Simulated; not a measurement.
Results of a calculation; reference values are marked as such.
Task: All-electron atom: Cf4+ in [Xe] 4f14 5d10 5f8 6s1.75 6p6 6d0.25 (fractional occupations, a model configuration). Code: a radial shooting solver on a logarithmic mesh with Libxc functionals. Model: Dirac Kohn-Sham, revPBE, spin-unpolarised, spherical densities, point nucleus; open shells are shared between the two j in proportion to 2j + 1. Some entries of the table are withheld. Estimate them.

orbital,occ.,eigenvalue (eV),<r> (bohr),<1/r> (bohr^-1)
1s1/2,2,(1),0.01237,139.0
2s1/2,2,-25970.45,0.05106,35.63
2p1/2,2,(2),0.04099,35.45
2p3/2,4,(3),0.05209,24.53
3s1/2,2,-6720.831,0.1334,12.84
3p1/2,2,-6318.330,(4),12.71
3p3/2,4,-5083.003,(5),9.808
3d3/2,4,-4467.849,0.1244,9.712
3d5/2,6,-4227.296,0.1301,9.170
4s1/2,2,-1809.150,0.2883,5.502
4p1/2,2,-1625.012,0.2858,5.380
4p3/2,4,-1292.746,0.3239,4.387
4d3/2,4,-1006.715,0.3182,4.213
4d5/2,6,-947.1853,0.3293,4.022
4f5/2,6,-570.4313,0.3131,3.778
4f7/2,8,-554.1140,0.3184,3.707
5s1/2,2,-448.9865,0.5891,2.485
5p1/2,2,(6),0.6084,2.370
5p3/2,4,(7),0.6882,1.994
5d3/2,4,(8),0.7545,1.778
5d5/2,6,(9),0.7815,1.703
6s1/2,1.75,-100.4247,1.270,1.063
6p1/2,2,-77.4268,1.393,0.9556
6p3/2,4,-62.4346,1.606,0.8046
5f5/2,3.42857,-50.5170,1.065,1.233
5f7/2,4.57143,-48.6536,1.091,1.203
6d3/2,0.1,-35.8966,2.100,(10)
6d5/2,0.15,-34.5029,2.180,(11)

Result: 
(1) 1s1/2 eigenvalue (eV): -135504.8
(2) 2p1/2 eigenvalue (eV): -25078.65
(3) 2p3/2 eigenvalue (eV): -19805.63
(4) 3p1/2 <r> (bohr): 0.1249
(5) 3p3/2 <r> (bohr): 0.1448
(6) 5p1/2 eigenvalue (eV): -374.2830
(7) 5p3/2 eigenvalue (eV): -289.6993
(8) 5d3/2 eigenvalue (eV): -181.3419
(9) 5d5/2 eigenvalue (eV): -168.6974
(10) 6d3/2 <1/r> (bohr^-1): 0.6038
(11) 6d5/2 <1/r> (bohr^-1): 0.5795

The run behind this took 0.21 s of wall time on one thread (processor not recorded).
